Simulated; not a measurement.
## Energy profile

The step: C₃H₄ (C=C=C) + SiH₃ → C₃H₇Si ([CH2][C][CH2][SiH3]); bonds formed: C1–Si4 (atoms numbered as in the saddle structure below).

```
atom    x (Å)    y (Å)    z (Å)
  C1   0.3100   0.5533  -1.1956
  C2   0.6574   1.0434  -0.0239
  C3   0.9453   1.4383   1.1767
 Si4  -1.0073  -1.5830  -0.2685
  H5   1.0039  -0.0532  -1.7681
  H6  -0.5608   0.9344  -1.7180
  H7   0.6171   0.8743   2.0463
  H8   1.5212   2.3415   1.3550
  H9   0.1756  -2.0302   0.5148
 H10  -1.7832  -2.7874  -0.7028
 H11  -1.8792  -0.7315   0.5843
```

Electronic energies by CCSD(T) at an estimated basis limit (MP2 extrapolated from triple and quadruple zeta, plus CCSD(T) − MP2 in triple zeta), on PBE0-D4/def2-TZVP structures; C3H7Si, doublet; no counterpoise correction; spin–orbit coupling, which lowers free halogen atoms and radicals such as OH and SH, is left out. Program: an electronic-structure code. Basis: def2-TZVPP and def2-QZVPP. Cores are frozen in the correlated methods; orbitals are unrestricted. Extrapolation: Hartree–Fock as exp(−7.88 √X), correlation as X^−2.97.

(1) Give the profile in eV, counted from the separated reactants. (An estimate is asked for; the value comes from the calculation.)

No T1 diagnostic of these runs exceeds 0.034. ⟨S²⟩ of the unrestricted Hartree–Fock references: 0.76 to 0.98 (a pure state has 0.75). The unrestricted reference is spin-contaminated, which hurts MP2 most.

Answers

(1) The calculation gives:
```tsv
point	eV
separated: C3H4 (linked as [CH2][C][CH2]; C1, C2, C3, H5, H6, H7, H8; singlet) + SiH3 (Si4, H9, H10, H11; doublet)	0.000
start structure	-0.065
saddle	0.103
end structure	-1.049
```

Radical steps of this kind take place in plasma deposition and etching.

For scale, one of the runs: CCSD(T)/def2-TZVPP, 233 basis functions, launched by `dft run in.yaml --threads 8 --pin off --events-out ev --progress --plain --max-ram 19148MiB`. The run took 78 s on 8 CPU threads of a Oxide Virtual Turin-like (shared host), with 11 GiB of host memory at its peak.
